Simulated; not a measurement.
Reactions of CH4ClInO, SMILES `C[O][InH][Cl]`.

Computed with an electronic-structure code on PBE0-D4/def2-TZVP structures; ΔE is electronic, products minus reactants. CBS: MP2 limit from def2 TZ/QZ plus the TZ coupled-cluster correction, frozen cores. This one scheme is used for every species. def2 core potentials past Kr. For Br, Ga, Ge, In, Sn outer-core shells are correlated without core-valence functions, which leaves a few kJ/mol of doubt a bond. Scalar relativity is left out up to krypton. Each species was taken in one conformer, which may not be the lowest.

```
                                                                     reaction  CCSD/CBS(def2) (kJ/mol)  CCSD(T)/CBS(def2) (kJ/mol)
                       `C[O][InH][Cl]` + `N=C=O` → `O=C=[N][InH][Cl]` + CH₃OH                      -39                         -36
                       `C[O][InH][Cl]` + ethylene → `C=[CH][InH][Cl]` + CH₃OH                       39                          39
                         `C[O][InH][Cl]` + ethanol → `CC[O][InH][Cl]` + CH₃OH                       -4                          -5
          `C[O][InH][Cl]` + `[GeH3][SnH3]` → `[Cl][InH][GeH3]` + `C[O][SnH3]`                        7                           9
                    `C[O][InH][Cl]` + `COB(O)O` → `C[O][InH][O]C` + `OB(O)Cl`                      147                         142
                      `C[O][InH][Cl]` + `CCCC#N` → `C[O][InH][C]#N` + `CCCCl`                      135                         132
      `C[O][InH][Cl]` + `Cl[SiH]1CC1` → `C[C@H]1C[Si@H]1Cl` + `[OH][InH][Cl]`                      -62                         -63
            `C[O][InH][Cl]` + `C#[C][InH2]` → `C[O][InH2]` + `C#[C][InH][Cl]`                       -1                          -1
   `C[O][InH][Cl]` + `[SiH3]C1=CC1Br` → `C[O][In]([Cl])[Br]` + `[SiH3]C1=CC1`                     -155                        -152
`C[O][InH][Cl]` + `[CH3][GaH][CH2]O` → `C[O][In]([CH3])[Cl]` + `O[CH2][GaH2]`                        4                           4
```

Largest T1 diagnostic: 0.018, for `N=C=O`.

Wall times of runs on species here (4 to 12 atoms): PBE0-D4/def2-TZVP relaxation (29 runs), 2.9 s to 4.6 min each on 2 to 4 threads, plus one NVIDIA H100 GPU for one of the runs; PBE0-D4/def2-TZVP vibrational analysis (25 runs), 12 s to 4 min each on 2 to 4 threads, plus one NVIDIA H100 GPU for one of the runs. They ran on various AMD EPYC, Arm Neoverse and Intel Xeon processors (where recorded). Some hosts and some GPUs were shared, and the program was a development build.
